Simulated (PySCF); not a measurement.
Excitation energy of Cm²⁺ by level of theory

Cm²⁺ [Rn] 5f8 (7F) → Cm²⁺ [Rn] 5f7 7s1 (9S), as a difference of total energies. All numbers are calculated (PySCF 2.14, the spin-free X2C one-electron Hamiltonian (Gaussian nucleus), in cc-pVDZ-X2C (9s8p6d4f1g, 100 functions)). Correlated levels: valence: [Xe] 4f14 5d10 frozen. The calculations carry no spin-orbit coupling.

```
           method  excitation energy (eV)
              UHF                  -1.730
    MP2 (valence)                   0.038
SCS-MP2 (valence)                   0.287
   CCSD (valence)                  -0.284
CCSD(T) (valence)                  -0.197
```

Q: How much does correlation contribute at CCSD(T) (valence)?

A: -0.197 − (-1.730) = 1.533 eV, measured against UHF.

A first-order spin-orbit estimate (lowest level to lowest level, LS coupling) adds 0.590 eV.

The basis was made for the ground configuration and has no added diffuse functions, so the excitation energy can come out too high.
